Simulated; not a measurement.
Reactions of CH9BSSi2, SMILES `[SiH3]BCS[SiH3]`.

Program: an electronic-structure code. Geometries: PBE0-D4/def2-TZVP. ΔE: electronic, gas phase. CCSD(T)/CBS is the MP2 limit (def2-TZVPP, def2-QZVPP) plus CCSD(T) − MP2 in def2-TZVPP, frozen cores. This one scheme is used for every species, atoms too. DFT in def2-TZVPP. B3LYP here is the variant with VWN-RPA as its local correlation; programs differ in this. Open shells (•) are unrestricted, without spin–orbit coupling. Spin–orbit coupling would lower the free atoms: a little for B, C, S, Si. One conformer a species, not always the lowest.

| reaction | CCSD(T)/CBS(def2) (kcal/mol) |
| --- | --- |
| `[SiH3]BCS[SiH3]` + `C=N` → `C=NB[SiH3]` + `CS[SiH3]` | -29.9 |
| `[SiH3]BCS[SiH3]` + `C=O` → `O=CB[SiH3]` + `CS[SiH3]` | ? |
| `[SiH3]BCS[SiH3]` + `C=CB(C)Cl` → `CB(Cl)B[SiH3]` + `C=CCS[SiH3]` | 12.5 |
| `[SiH3]BCS[SiH3]` → B• + C• + 9 H• + S• + 2 Si• | 1074.2 |
| `[SiH3]BCS[SiH3]` + `C=CSC` → `CSB[SiH3]` + `C=CCS[SiH3]` | -28.7 |
| `[SiH3]BCS[SiH3]` + `C=C(F)SC` → `C=C(F)B[SiH3]` + `CSCS[SiH3]` | ? |
| `[SiH3]BCS[SiH3]` → `BC[SiH2]S[SiH3]` | -36.8 |
| `[SiH3]BCS[SiH3]` + `OCC(O)O` → `OC(O)C[SiH3]` + `OBCS[SiH3]` | -56.0 |
| `[SiH3]BCS[SiH3]` → `B[SiH](S)[SiH2]C` | ? |
| `[SiH3]BCS[SiH3]` + `C=N[SiH2]N` → `C=NB[SiH3]` + `N[SiH2]CS[SiH3]` | -19.2 |

(1) Fill in the missing values. (Best estimate.)

Largest T1 diagnostic: 0.021, for `O=CB[SiH3]`.

## Answers

(1) The calculation gave: `[SiH3]BCS[SiH3]` + `C=O` → `O=CB[SiH3]` + `CS[SiH3]`: +0.8 kcal/mol; `[SiH3]BCS[SiH3]` + `C=C(F)SC` → `C=C(F)B[SiH3]` + `CSCS[SiH3]`: -5.5 kcal/mol; `[SiH3]BCS[SiH3]` → `B[SiH](S)[SiH2]C`: -12.9 kcal/mol.

Wall-clock times of runs on species here (4 to 14 atoms): PBE0-D4/def2-TZVPP single point (21 runs), 0.35 to 6 s each on 2 to 4 threads, plus one NVIDIA H100 GPU for one of the runs; PBE0-D4/def2-TZVP vibrational analysis (15 runs), 4 s to 5.4 min each on 2 to 4 threads. They ran on various AMD EPYC, Arm Neoverse and Intel Xeon processors (where recorded). Some hosts and some GPUs were shared with other jobs. The program was a development build.
